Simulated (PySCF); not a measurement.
# Cm⁹⁴⁺ (curium, charge +94) across methods

1s2, closed-shell 1S. Calculation: PySCF 2.14, in an uncontracted even-tempered set (15 s from 360 bohr⁻², ratio 2.2; 7 p from 550 bohr⁻², ratio 2.4; 4 d from 1600 bohr⁻², ratio 2.4; 3 f from 2500 bohr⁻², ratio 2.4; 3 g from 3700 bohr⁻², ratio 2.4); no relativity, point nucleus.

```json
{"method": "UHF", "E (hartree)": "-9156.10696", "mean ε 1s (eV)": "-123761.9", "Σ⟨r²⟩ (bohr²)": "0.0006565", "⟨S²⟩": "0.000"}
{"method": "PBE0", "E (hartree)": "-9155.22", "mean ε 1s (eV)": "-123304.2", "Σ⟨r²⟩ (bohr²)": "0.0006569", "⟨S²⟩": "0.000"}
{"method": "r2SCAN", "E (hartree)": "-9156.16", "mean ε 1s (eV)": "-123224.5", "Σ⟨r²⟩ (bohr²)": "0.0006567", "⟨S²⟩": "0.000"}
{"method": "PBE", "E (hartree)": "-9154.91", "mean ε 1s (eV)": "-123151.4", "Σ⟨r²⟩ (bohr²)": "0.0006570", "⟨S²⟩": "0.000"}
{"method": "BHandHLYP", "E (hartree)": "-9155.90", "mean ε 1s (eV)": "-123461.1", "Σ⟨r²⟩ (bohr²)": "0.0006567", "⟨S²⟩": "0.000"}
{"method": "B97-3", "E (hartree)": "-9155.68", "mean ε 1s (eV)": "-123313.5", "Σ⟨r²⟩ (bohr²)": "0.0006568", "⟨S²⟩": "0.000"}
```

Q: Estimate the same row for LDA.

A: E (hartree) = -9147.95; mean ε 1s (eV) = -123071.1; Σ⟨r²⟩ (bohr²) = 0.0006574; ⟨S²⟩ = 0.000.

A non-relativistic calculation at this Z misses sizeable relativistic shifts.
